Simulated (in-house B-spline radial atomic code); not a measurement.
What moves the levels of Bh II (Bh+) ([Rn] 5f14 6d4 7s2)? Level of theory: Dirac-Hartree-Fock, average of configuration, Fermi nucleus of rms radius 5.97332 fm; calculated with an all-electron radial atomic-structure program (B-spline basis).

Baseline run (computed): total energy -41769.6648 hartree, 1s1/2 at -6256.587 hartree, 6d5/2 at -16.947 eV with <r> = 2.078 bohr.

Scaling the speed of light c (a factor of 100 is close to the non-relativistic limit):

| c/c0 | ΔE (hartree) | 6d5/2 level (eV) | 6d5/2 <r> (bohr) |
| --- | --- | --- | --- |
| 0.9 | -2045.9 | -15.7058 | 2.143 |
| 0.98 | -318.99 | -16.7286 | 2.089 |
| 1.02 | 287.38 | -17.1522 | 2.068 |
| 1.5 | 3256.6 | -19.7732 | 1.964 |
| 100 | 5038 | -21.8179 | 1.902 |

Changing the nucleus:

| nucleus | ΔE (eV) |
| --- | --- |
| Gaussian nucleus of rms radius 5.97332 fm | -27.3 |
| uniform spherical nucleus of rms radius 5.97332 fm | 5.15 |
| Gaussian nucleus of rms radius 0.01 fm | -2500 |
| Fermi nucleus of rms radius 5.8539 fm | -61 |
| Fermi nucleus of rms radius 6.0928 fm | 61.2 |

A larger nucleus binds the electrons less, roughly as the density at the nucleus times the change of the nuclear <r²>. At equal rms radius the shape enters only through higher moments. A radius of 0.01 fm is nearly a point.

(1) The nuclear charge is raised by 0.1. What does the Hellmann-Feynman theorem predict for the energy, and what is found?

## Answers

(1) dE/dZ ≈ -Σ<1/r>, which is -1056.93 at the start and -1059.02 at the end; their mean times 0.1 is -105.8 hartree, and the two runs differ by -105.74 hartree. The gap comes from the finite nucleus, inside which the potential is weaker than 1/r.

Time and hardware: 12 timed runs behind this took 1.6 to 4.4 s of wall time each (median 2.4 s), on one thread (processor not recorded).
